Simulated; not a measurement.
Geometry (Å), basis def2-TZVPD:
```xyz
2

Li     0.00000     0.00000    -0.42400
H      0.00000     0.00000     1.27199
```

Output of a run of the program:

```
Functional definition: BHLYP
integrals: 0.00 GiB planned
216 factors; their error is unknown
mean field: 0.05 GiB planned
mean field evaluation 1: about -219.0813 eV, gradient 1.0e1 eV
mean field evaluation 2: about -219.5824 eV, gradient 2.5e0 eV
mean field evaluation 4: about -219.6173 eV, gradient 1.4e-1 eV
mean field evaluation 8: about -219.6172 eV, gradient 7.6e-3 eV
mean field -219.61723346 eV, -8.0707844676 hartree, gradient 7.5e-5 eV, S^2 0.000000; 0 other end points of the search recorded, 0 dependent functions left out
reference -219.61737256 eV, -8.0707895797 hartree; 2, 2 occupied and 24, 24 virtual orbitals, 216 factors
Total energy: -219.61737256 eV, -8.0707895797 hartree
```

Q: Write an input that produces this run.

A: One answer among several that fit: 
Input:
```yaml
crystal:
  periodic: [false, false, false]
  atoms:
    - {symbol: Li, position_ang: [-0.00000000, -0.00000000, -0.42399676]}
    - {symbol: H, position_ang: [0.00000000, 0.00000000, 1.27199027]}
basis:
  gaussian:
    orbitals: def2-TZVPD
hamiltonian:
  xc: {name: BHLYP}
```
